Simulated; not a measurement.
`C[SiH2][SiH2]S` + `BN` → `BN[SiH2]C` + `[SiH3]S` at 700 K and 1 bar (cleavage of the Si–Si bond).

Computed with an electronic-structure code on PBE0-D4/def2-TZVP structures; ΔE is electronic, products minus reactants. CBS: MP2 limit from def2 TZ/QZ plus the TZ coupled-cluster correction, frozen cores. This one scheme is used for every species. Each species was taken in one conformer, which may not be the lowest.

```json
{"species": "`C[SiH2][SiH2]S`", "CCSD(T)/CBS energy (Eh)": "-1018.83085", "H − E (kJ/mol)": "302.3", "S (J/(mol·K))": "510.7"}
{"species": "`BN`", "CCSD(T)/CBS energy (Eh)": "-81.93499", "H − E (kJ/mol)": "163.7", "S (J/(mol·K))": "282.2"}
{"species": "`BN[SiH2]C`", "CCSD(T)/CBS energy (Eh)": "-411.50828", "H − E (kJ/mol)": "322.3", "S (J/(mol·K))": "454.5"}
{"species": "`[SiH3]S`", "CCSD(T)/CBS energy (Eh)": "-689.27336", "H − E (kJ/mol)": "135.5", "S (J/(mol·K))": "340.5"}
```

H − E and S are ideal-gas, rigid-rotor, harmonic terms from PBE0-D4/def2-TZVP, for one conformer and one mirror image of each species. 1 Eh = 2625.50 kJ/mol, R = 8.31446 J/(mol·K).

By hand: ΔE, ΔH, ΔS and ΔG.

ΔE = (-411.50828) + (-689.27336) − (-1018.83085) − (-81.93499) = -0.01580 Eh = -41.5 kJ/mol. Δ(H − E) = 322.3 + 135.5 − 302.3 − 163.7 = -8.2, so ΔH = -49.7 kJ/mol. ΔS = 454.5 + 340.5 − 510.7 − 282.2 = 2.1 J/(mol·K). ΔG = -49.7 − 700 × (2.1)/1000 = -51.2 kJ/mol.

By hand: the equilibrium constant, and the temperature at which ΔG would vanish if ΔH and ΔS stayed fixed.

log₁₀ K = −ΔG/(RT ln 10) = 3.8. ΔH and −TΔS have one sign here, so there is no such temperature. One of them is within its doubt of zero, so this could turn.

The number of gas molecules stays the same, so ΔS is small and ΔH decides. A doubt of 5 kJ/mol in ΔE shifts log₁₀ K by 0.4 here. Other conformers and mirror images would add mixing entropy, several J/(mol·K) or more a flexible species. Modes under 60 cm⁻¹, often nearly free rotors, make the harmonic entropy too high. These are equilibria of isolated gas molecules and say nothing of rates. Largest T1 diagnostic: 0.012 (customary marks: 0.02 for closed shells, 0.045 for open ones).

Wall times of runs on species here (6 to 12 atoms): PBE0-D4/def2-TZVP relaxation (4 runs), 3.3 to 37 s each; PBE0-D4/def2-TZVP vibrational analysis (4 runs), 9 s to 3.8 min each. They ran on 2 to 4 threads of Arm Neoverse V1 (where recorded). Some hosts were shared, so the times are rough. The program was a development build.
